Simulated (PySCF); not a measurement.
## Electron correlation in Fm⁷⁰⁺ (fermium, charge +70)

Starting occupation: [Ar] 3d10 4s2. Computed with PySCF 2.14 in an uncontracted even-tempered set (17 s from 6.2 bohr⁻², ratio 2.6; 15 p from 8 bohr⁻², ratio 2.6; 10 d from 8 bohr⁻², ratio 2.6; 6 f from 8.2 bohr⁻², ratio 2.8), with X2C-1e with screened-nucleus spin-orbit coupling, Gaussian nucleus. Frozen: [Ar]; 12 electrons correlated; the 84 highest virtual spinors left out.

MP2 pair energies summed by pair of shells (mhartree):

| pair | energy | share (%) |
| --- | --- | --- |
| 3d3/2-3d5/2 | -192.76 | 34.5 |
| 3d5/2-3d5/2 | -136.59 | 24.4 |
| 4s1/2-4s1/2 | -65.77 | 11.8 |
| 3d5/2-4s1/2 | -64.26 | 11.5 |
| 3d3/2-3d3/2 | -59.25 | 10.6 |
| 3d3/2-4s1/2 | -40.85 | 7.3 |

Total MP2 correlation energy: -559.49 mhartree.

The virtual space was cut to 68 spinors, which keep -540.51 of the -559.49 mhartree of MP2 correlation.

```json
{"level": "CCSD", "correlation energy (mhartree)": "-545.07"}
{"level": "(T)", "correlation energy (mhartree)": "-0.46"}
{"level": "CCSD(T)", "correlation energy (mhartree)": "-545.53"}
```

Diagnostics: T1 = 6.5e-05, largest double amplitude 0.058.

Question: Is a single reference adequate?

Answer: Yes: T1 lies below 0.03 and no double amplitude reaches 0.07.

The coupled-cluster values are those of the cut space; adding the MP2 remainder, -18.98 mhartree, estimates the full space.

At this charge the one-electron X2C treatment keeps the bare 1/r₁₂, with no two-electron picture change or Breit term. The effect here is smaller than on the frozen 1s shell.

Run times: of two timed runs behind this, the shorter took 5.7 s of wall time and the longer 87 s, on one thread of Arm Neoverse V2. The hosts were shared with other jobs, which can slow a run. Work shared with other runs, such as the integrals, isn't counted.
